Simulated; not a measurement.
Species: Sm2+. Configuration: [Xe] 4f6 (the NIST ground configuration). All-electron calculation, scalar-relativistic Kohn-Sham, r2SCAN, spin-polarised, spherical densities, finite nucleus; open shells are filled with parallel spins first (spin-orbit coupling, left out, can overturn this in heavy ions); meta-GGA in the generalised Kohn-Sham scheme; Fermi nuclear charge, rms radius 5.0819 fm. Program: a radial shooting solver on a logarithmic mesh with Libxc functionals.

Local quantities along the radius. ELF = 1/(1 + alpha^2) is the electron localisation function; alpha = (tau - tau_W)/tau_unif compares the Pauli kinetic energy density with that of the uniform gas (summed over spins). tau is taken from the large components.

r (bohr),ELF,alpha
0.0008071,0.999,0.02387
0.0009396,0.999,0.02388
0.001094,0.999,0.02405
0.001273,0.999,0.02439
0.001482,0.999,0.02493
0.001726,0.999,0.02571
0.002009,0.999,0.02678
0.002339,0.999,0.02820
0.002723,0.999,0.03007
0.00317,0.999,0.03251
0.00369,0.999,0.03570
0.004262,0.998,0.03964
0.004961,0.998,0.04514
0.005776,0.997,0.05257
0.006724,0.996,0.06277
0.007828,0.994,0.07712
0.009113,0.991,0.09779
0.01061,0.984,0.1284
0.01235,0.970,0.1751
0.01438,0.942,0.2480
0.01674,0.883,0.3634
0.01949,0.772,0.5436
0.02268,0.606,0.8071
0.02641,0.439,1.130
0.03074,0.341,1.392
0.03579,0.332,1.419
0.04167,0.411,1.198
0.04851,0.548,0.9076
0.05647,0.676,0.6928
0.06574,0.741,0.5917
0.07653,0.731,0.6068
0.08909,0.633,0.7610
0.1029,0.473,1.055
0.1198,0.347,1.372
0.1394,0.363,1.325
0.1623,0.514,0.9719
0.189,0.679,0.6879
0.22,0.749,0.5791
0.2561,0.698,0.6579
0.2982,0.469,1.064
0.3471,0.234,1.808
0.4041,0.267,1.655
0.4704,0.538,0.9258
0.5477,0.717,0.6289
0.6376,0.726,0.6148
0.7422,0.617,0.7884
0.8641,0.430,1.151
1.006,0.315,1.476
1.171,0.368,1.310
1.363,0.536,0.9306
1.587,0.654,0.7278
1.848,0.662,0.7150
2.151,0.562,0.8830
2.484,0.371,1.302
2.892,0.150,2.382
3.367,0.034,5.329
3.919,0.005,14.42
4.563,0.000,45.29
5.312,0.000,151.6
6.184,0.000,509.3

On this mesh the ELF has minima near r = 0.036, 0.12, 0.35, 1.0 bohr, which separate the shells, and maxima near 0.066 (0.74), 0.22 (0.75), 0.64 (0.73), 1.8 (0.66).

Self-consistent cycle (total energy in hartree, residual of the potential): 1: -10420.85823, 7e+00; 2: -10425.82717, 3e+00; 3: -10427.11369, 9e-01; 4: -10427.19035, 8e-01; 5: -10427.31924, 4e-02; 6: -10427.32332, 7e-03; 7: -10427.32337, 4e-03; 8: -10427.32337, 2e-03; 9: -10427.32336, 1e-04; 10: -10427.32336, 7e-05; 11: -10427.32336, 5e-06.

Run time: the run behind this took 0.27 s on one thread (processor not recorded).
